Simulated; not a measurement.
Values are calculated unless marked as measured or tabulated.
Np I, 93 electrons, occupied as [Rn] 5f4 6d1 7s2 (the NIST ground configuration).

Code: a radial shooting solver on a logarithmic mesh with Libxc functionals. Model: non-relativistic Kohn-Sham, Slater X-alpha with alpha = 0.858, spin-polarised, spherical densities, point nucleus; open shells are filled with parallel spins first (spin-orbit coupling, left out, can overturn this in heavy ions); relativity is left out, which matters for an element this heavy.

Energy parts (hartree):
part                   energy
total             -26437.3730
kinetic            26437.3730
electron-nucleus  -62638.0659
Hartree            10310.0820
exchange            -546.7621

Orbitals (lengths in bohr, moments of r in powers of bohr; r(max) is where P^2 peaks):
orbital  occ.  eigenvalue (hartree)      <r^2>       <r^4>   r(max)
1s down     1             -3782.125  0.0003529   3.133e-07  0.01079
1s up       1             -3782.125  0.0003529   3.133e-07  0.01079
2s up       1             -658.8473   0.005407  0.00004881  0.05835
2s down     1             -658.8439   0.005407  0.00004881  0.05835
2p up       3             -638.1778   0.003965  0.00003018  0.04513
2p down     3             -638.1756   0.003965  0.00003018  0.04513
3s up       1             -167.0628    0.03249    0.001561   0.1575
3s down     1             -167.0349    0.03249    0.001561   0.1575
3p up       3             -156.8282    0.02959    0.001350   0.1475
3p down     3             -156.8023    0.02959    0.001350   0.1475
3d up       5             -137.5939    0.02234   0.0008577   0.1148
3d down     5             -137.5739    0.02234   0.0008576   0.1148
4s up       1             -42.56437     0.1453     0.02989   0.3428
4s down     1             -42.54815     0.1452     0.02985   0.3428
4p up       3             -37.79974     0.1455     0.03059   0.3392
4p down     3             -37.78283     0.1454     0.03055   0.3392
4d up       5             -28.87573     0.1437     0.03151   0.3261
4d down     5             -28.85680     0.1436     0.03144   0.3262
4f up       7             -16.46864     0.1340     0.03149   0.2756
4f down     7             -16.44287     0.1339     0.03135   0.2757
5s up       1              -9.42691     0.6100      0.5197   0.7025
5s down     1              -9.31399     0.6071      0.5147   0.7012
5p up       3              -7.56222     0.6638      0.6261   0.7231
5p down     3              -7.44357     0.6602      0.6198   0.7215
5d up       5              -4.28636     0.8226       1.012   0.7749
5d down     5              -4.15628     0.8180       1.003   0.7724
6s up       1              -1.46697      2.965       12.60    1.493
6s down     1              -1.35305      3.035       13.28    1.502
6p up       3              -0.93290      3.738       20.77    1.630
6p down     3              -0.83225      3.873       22.53    1.645
5f up       4              -0.56758      1.724       5.783   0.9465
5f down     0              -0.43133      1.795       6.586   0.9426
6d up       1              -0.18967      8.480       127.8    2.147
7s up       1              -0.14492      21.05       670.9    3.767
6d down     0              -0.12718      10.26       204.6    2.217
7s down     1              -0.11931      24.84       952.0    4.020

The highest occupied level is 7s down at -3.247 eV. The configuration is held as typed, so some empty levels lie below it. Virial ratio -V/T = 2.00000.

Timing: the run behind this took 0.36 s on one thread (processor not recorded).
